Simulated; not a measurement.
Frontier orbitals of `C1[O][GeH2][SiH2]1`.

```xyz
10

C     0.360   -0.635   -1.039
O    -0.971   -0.104   -1.069
Ge   -1.212    0.734    0.529
Si    1.008   -0.081    0.680
H     0.336   -1.725   -1.156
H     0.948   -0.229   -1.870
H    -2.384    0.089    1.296
H    -1.534    2.225    0.301
H     2.133    0.892    0.677
H     1.315   -1.166    1.651
```

Charge 0, multiplicity 1. Correlated methods include outer-core shells of Ge, which these sets cover unevenly. Scalar relativity is left out up to krypton. The structure was optimised at the PBE0-D4/def2-TZVP level. Basis def2-TZVPP, the Gaussian-basis code of the program.

Orbital energies of one run (eV). Highest occupied ones, from the top: -5.95, -6.28, -6.64, -8.37, -8.57, -9.72, -10.30, -10.79, -11.99, -14.07, -16.09, -24.21, -29.81, -29.83. Empty: -1.24, -0.95, -0.33, 0.21, 0.57, 1.41.

Question: Which functional gave them?
A. B3LYP
B. BLYP
C. r2SCAN
D. LC-ωPBE

Answer: B. HOMO energies: BLYP -5.95, LC-ωPBE -10.29, B3LYP -7.33, r2SCAN -6.37 eV.

B3LYP here is the variant with VWN-RPA as its local correlation; programs differ in this. LC-ωPBE has ω = 0.4 bohr⁻¹.

Wall times of runs on this molecule (10 atoms): LC-wPBE/def2-TZVPP single point, 1.4 s; PBE0-D4/def2-TZVPP single point, 1.6 s; PBE0-D4/def2-TZVP relaxation, 12 s; PBE0-D4/def2-TZVP vibrational analysis, 73 s. They ran on 4 threads of Intel Xeon 6975P-C. The hosts were shared with other jobs. The program was a development build.
